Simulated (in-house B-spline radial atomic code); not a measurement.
**Response and correlation of Md XXIV (Md23+)**

Closed shell [Xe] 4f14 5d10. Computed with an all-electron radial atomic-structure program (B-spline basis): Dirac-Hartree-Fock, relativistic RPA (time-dependent Dirac-Hartree-Fock) for the response and second-order many-body perturbation theory for correlation, no-pair Dirac-Coulomb Hamiltonian, finite nucleus.

Command:
```bash
python run_mb.py task.json out
```
Settings (nuclear radius in fm, box in bohr, cutoff in hartree):
```
basis_form          2
Z                   101
core_configuration  [Xe] 4f14 5d10
rms_radius          5.89206
mass_number         258
speed_of_light      137.036
box_radius          3.54
lmax                7
intervals           57
virtual_cutoff      255025.0
```

Cost of the run: 26 s on 1 thread of Arm Neoverse V1, on a shared host.

```csv
"multipole (bohr³, bohr⁵, bohr⁷)",uncoupled,coupled RPA
dipole,0.32717,0.26586
quadrupole,0.1201,0.12403
octupole,0.084177,?
```

**Question.** What is the coupled octupole polarisability?

**Answer.** 0.091204 atomic units, +8 % against the uncoupled value.

**Question.** Which subshells carry the dipole polarisability?

**Answer.** 5d5/2 57.7 %, 5d3/2 35.5 %, 5p3/2 3.5 %.

**Question.** What does the dipole shielding factor come to?

**Answer.** The dipole shielding factor is 0.773, against the exact N/Z = 78/101 = 0.772 of the non-relativistic theorem.

Dipole polarisability at imaginary frequency:

```csv
u (Eh),α(iu) (bohr³)
0,0.2659
5.88,0.1699
17.6,0.05401
35.3,0.02144
58.8,0.01034
118,0.003427
235,0.001038
588,0.0001904
```

**Question.** What dispersion coefficients follow for two such ions (the dispersion part alone)?

**Answer.** C6 = (3/π)∫α(iu)²du = 0.4395 hartree·bohr⁶ and C8 = 1.146 hartree·bohr⁸.

Lowest J = 1 odd-parity excitations:

```
energy (eV)  oscillator strength  leading channel  weight
     147.81              0.00176     5d5/2 → f5/2   0.886
     161.16                0.452     5d5/2 → f7/2   0.511
     192.55                 6.49     5d3/2 → f5/2   0.564
     202.57                 3.59     5d3/2 → p1/2   0.898
     221.74                 1.58     5d5/2 → p3/2   0.984
     240.02                0.125     5d3/2 → p3/2   0.989
     303.37                 1.04     5p3/2 → s1/2   0.993
      348.5                5e-05     5d5/2 → f5/2   0.902
```

Second-order correlation energy by the highest angular momentum of the excited pair (hartree): s -0.04609, p -0.3198, d -0.778, f -1.713, g -1.625, h -0.5898, i -0.2737, k -0.1383.

**Question.** What is the second-order correlation energy at the partial-wave limit?

**Answer.** The listed waves sum to -5.4834 hartree; extrapolating the increments as (l + 1/2)⁻⁴ gives -5.766 hartree, -2.01 eV per electron.
